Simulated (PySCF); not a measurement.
Sn(OMe)2(OEt)(NH2), C₄H₁₃NO₃Sn, SMILES C[O][Sn]([O]C)([NH2])[O]CC (GFN2-xTB optimised geometry):

```
22

C     -2.761    -1.836    -1.829
C     -1.412    -2.071    -2.488
O     -0.436    -2.571    -1.611
Sn     0.284    -1.635     0.000
N      2.319    -1.635     0.000
O     -0.475     0.227     0.000
C      0.105     1.294     0.703
O     -0.170    -2.573     1.715
C     -1.465    -2.881     2.157
H     -3.490    -1.522    -2.571
H     -3.106    -2.749    -1.349
H     -2.657    -1.054    -1.076
H     -1.068    -1.149    -2.968
H     -1.498    -2.850    -3.256
H      2.641    -2.119     0.835
H      2.657    -2.176    -0.793
H     -0.480     2.176     0.433
H      1.145     1.459     0.419
H      0.050     1.150     1.784
H     -1.342    -3.322     3.149
H     -1.955    -3.610     1.506
H     -2.097    -1.993     2.243
```

Calculation: PBE0/def2-SVP, def2 effective core potentials past Kr run with PySCF.

What are the frontier orbital energies and the dipole moment?

HOMO-2 -7.63 eV, HOMO-1 -7.50 eV, HOMO -7.48 eV, LUMO -1.21 eV, LUMO+1 1.25 eV; dipole moment 0.13 D.

On the same geometry PySCF 2.14.0 with PBE/def2-SVP, def2 effective core potentials past Kr gives HOMO-2 -5.97 eV, HOMO-1 -5.88 eV, HOMO -5.81 eV, LUMO -2.15 eV, LUMO+1 0.39 eV; dipole moment 0.18 D.
